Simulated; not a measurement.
Calculated with an electronic-structure code (gas phase, PBE0-D4/def2-TZVP geometries, no zero-point term in ΔE). CBS: MP2 limit from def2 TZ/QZ plus the TZ coupled-cluster correction, frozen cores. DFT in def2-TZVPP. B3LYP here is the variant with VWN-RPA as its local correlation; programs differ in this. Scalar relativity is left out up to krypton. Each species was taken in one conformer, which may not be the lowest.

Reaction (redistribution): `C[SiH2]C(F)BF` + `Cl[BH][ZnH]` → `C[SiH2][BH][ZnH]` + `FBC(F)Cl`

(1) Is it downhill or uphill in electronic energy at CCSD(T)/CBS, and by how much? (Best estimate.)

(2) What do these levels give: B3LYP-D4, B2PLYP, HF/def2-TZVPP, MP2/def2-QZVPP, HF/CBS(def2), CCSD/CBS(def2)? (Estimate.)

Largest T1 diagnostic among the species: 0.015.

Answers

(1) Computed: Uphill: ΔE = +162.7 kJ/mol.

(2) The program gave: B3LYP-D4 160.4, B2PLYP 163.6, HF/def2-TZVPP 165.0, MP2/def2-QZVPP 170.1, HF/CBS(def2) 165.6, CCSD/CBS(def2) 163.9 kJ/mol.

From PBE to PBE0 (25 % exact exchange), in def2-TZVPP and without D4, ΔE moves by +5.1 kJ/mol.

Wall times of runs on species here: PBE0-D4/def2-TZVP vibrational analysis (2 runs), 56 s to 1.9 min each. They ran on 2 threads of Arm Neoverse V1. Shared hosts; development build.
